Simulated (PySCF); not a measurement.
## A survey of ¹⁵N NMR shifts

- GIAO PBE0/pcSseg-1 shieldings
- geometry: GFN2-xTB
- program: PySCF 2.14
- relativity neglected, fast rotation and ring inversion assumed for equivalent nuclei, single conformer, isolated molecule

Shieldings were converted by a linear fit to measured shifts: ¹⁵N: δ = -148.07 − 0.921σ (rms 6.3 ppm, 71 shifts vs CH3NO2, solution or neat liquid). Occasional misses reach two or three times the rms, and more in compound classes unlike the fitted ones.

Task: Give the ¹⁵N shifts of `Fc1nnccc1S`, `N#C[SiH2][SiH2]CCCF`, `N#C/C=C1/CCCC[C@@H]1C#N`, `C=C/C=C/N([SiH3])[SiH2]F`, `N[Si@@H]1N[SiH2]CO[C@@H]1OC=O`, `COc1c[nH]nc1C`, `CCOc1ncc[nH]1`, `CCc1nnc(C)o1`, `CCn1ncc2ccccc21`, `F[SiH2]N(C[SiH3])C1=CC1`.

Result: 
| compound | environment | δ (ppm) |
| --- | --- | --- |
| [F:1][c:2]1[n:3][n:4][cH:5][cH:6][c:7]1[SH:8] | N4: pyridine-type ring nitrogen | 13.9 |
| [F:1][c:2]1[n:3][n:4][cH:5][cH:6][c:7]1[SH:8] | N3: pyridine-type ring nitrogen | -19.4 |
| N#C[SiH2][SiH2]CCCF | nitrile nitrogen | -57.2 |
| [N:1]#[C:2]/[CH:3]=[C:4]1/[CH2:5][CH2:6][CH2:7][CH2:8][C@@H:9]1[C:10]#[N:11] | N1: nitrile nitrogen | -94.0 |
| [N:1]#[C:2]/[CH:3]=[C:4]1/[CH2:5][CH2:6][CH2:7][CH2:8][C@@H:9]1[C:10]#[N:11] | N11: nitrile nitrogen | -114.4 |
| C=C/C=C/N([SiH3])[SiH2]F | enamine nitrogen | -333.8 |
| [NH2:1][Si@@H:2]1[NH:3][SiH2:4][CH2:5][O:6][C@@H:7]1[O:8][CH:9]=[O:10] | N1: nitrogen bonded to Si, 2 H | -361.8 |
| [NH2:1][Si@@H:2]1[NH:3][SiH2:4][CH2:5][O:6][C@@H:7]1[O:8][CH:9]=[O:10] | N3: nitrogen bonded to 2 Si, H, in a 6-membered ring | -378.0 |
| [CH3:1][O:2][c:3]1[cH:4][nH:5][n:6][c:7]1[CH3:8] | N6: pyridine-type nitrogen of an azole | -87.3 |
| [CH3:1][O:2][c:3]1[cH:4][nH:5][n:6][c:7]1[CH3:8] | N5: pyrrole-type ring nitrogen | -210.7 |
| [CH3:1][CH2:2][O:3][c:4]1[n:5][cH:6][cH:7][nH:8]1 | N5: pyridine-type nitrogen of an azole | -167.3 |
| [CH3:1][CH2:2][O:3][c:4]1[n:5][cH:6][cH:7][nH:8]1 | N8: pyrrole-type ring nitrogen | -253.5 |
| [CH3:1][CH2:2][c:3]1[n:4][n:5][c:6]([CH3:7])[o:8]1 | N5: pyridine-type nitrogen of an azole | -75.7 |
| [CH3:1][CH2:2][c:3]1[n:4][n:5][c:6]([CH3:7])[o:8]1 | N4: pyridine-type nitrogen of an azole | -77.9 |
| [CH3:1][CH2:2][n:3]1[n:4][cH:5][c:6]2[cH:7][cH:8][cH:9][cH:10][c:11]12 | N4: pyridine-type nitrogen of an azole | -61.2 |
| [CH3:1][CH2:2][n:3]1[n:4][cH:5][c:6]2[cH:7][cH:8][cH:9][cH:10][c:11]12 | N3: pyrrole-type ring nitrogen | -197.0 |
| F[SiH2]N(C[SiH3])C1=CC1 | enamine nitrogen | -335.3 |

Run times: 10 timed runs behind this (PBE0/pcSseg-1 NMR shielding; inputs of 11 to 21 atoms) needed 24 to 79 s of wall time each (median 53 s), on one thread of various Arm Neoverse and Intel Xeon processors (where recorded). Some hosts were shared, so the times are rough.
